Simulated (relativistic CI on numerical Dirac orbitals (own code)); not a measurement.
# Ra7+: q coefficients and field-shift factors

Calculated at this level of theory: Dirac-Coulomb-Breit CI, KLI orbitals optimised for each configuration, derivatives by finite differences, unscaled Slater integrals, QED left out (own radial code, finite nucleus).

Configurations in the expansion (outside the closed core [Xe] 4f14 5d10): 6s2 6p, 6s 6p2, 6s2 6d, 6s2 5f, 6p3, 6s 6p 6d, 6s2 6f, 6s2 7s. Levels of other configurations are missing.

With x = (α/α₀)² − 1 an excitation energy changes as ω = ω₀ + qx; K = 2q/ω₀ is the relative enhancement. Terms are leading LS components, so labels can repeat. The field-shift factor is F = δν/δ⟨r²⟩ for the transition from the lowest level.

Lowest level 6s2 6p 2P°_1/2.

```
           Level  ω₀ (cm⁻¹)  q (cm⁻¹)      K  F (GHz/fm²)
  6s2 6p 2P°_3/2      63383     89270   2.82        -38.6
   6s 6p2 4P_1/2     126061     43910  0.697         -355
   6s 6p2 4P_3/2     169364    120800   1.43         -385
   6s 6p2 4P_5/2     185115    125900   1.36         -377
  6s2 5f 2F°_5/2     204791    118200   1.15          -34
  6s2 5f 2F°_7/2     207169    119300   1.15        -32.4
   6s 6p2 2D_3/2     207290    121900   1.18         -339
   6s 6p2 2P_1/2     222418    108200  0.973         -361
   6s 6p2 2D_5/2     241213    184000   1.53         -326
   6s2 6d 2D_3/2     264234     95400  0.722        -75.8
   6s2 6d 2D_5/2     281896    118300   0.84         -105
   6s 6p2 2S_1/2     285395    194700   1.36         -382
   6s 6p2 2P_3/2     295024    188700   1.28         -354
   6s2 7s 2S_1/2     315310     50920  0.323          115
     6p3 2P°_3/2     338470    149600  0.884         -637
6s 6p 6d 4F°_3/2     357107    130300   0.73         -402
6s 6p 6d 4F°_5/2     364086    142200  0.781         -406
6s 6p 6d 2D°_5/2     372489    150300  0.807         -427
     6p3 4S°_3/2     382313    196400   1.03         -630
6s 6p 6d 4F°_7/2     382324    146700  0.767         -379
6s 6p 6d 4D°_3/2     382975    137600  0.719         -378
6s 6p 6d 4D°_1/2     384329    130700   0.68         -377
6s 6p 6d 4P°_5/2     387798    156500  0.807         -440
```

At this charge configurations can still be misplaced by up to about 7 % of their energy. Levels and lines within the n = 5 or 6 shells can be off by up to 10 % or somewhat more, and those that change n by about 2 %, since core polarisation is missing. Levels that differ in their count of f electrons can be misplaced by several ten thousand cm⁻¹, since the correlation energy of f electrons is missing or only estimated; rates across such gaps can be off by orders of magnitude.
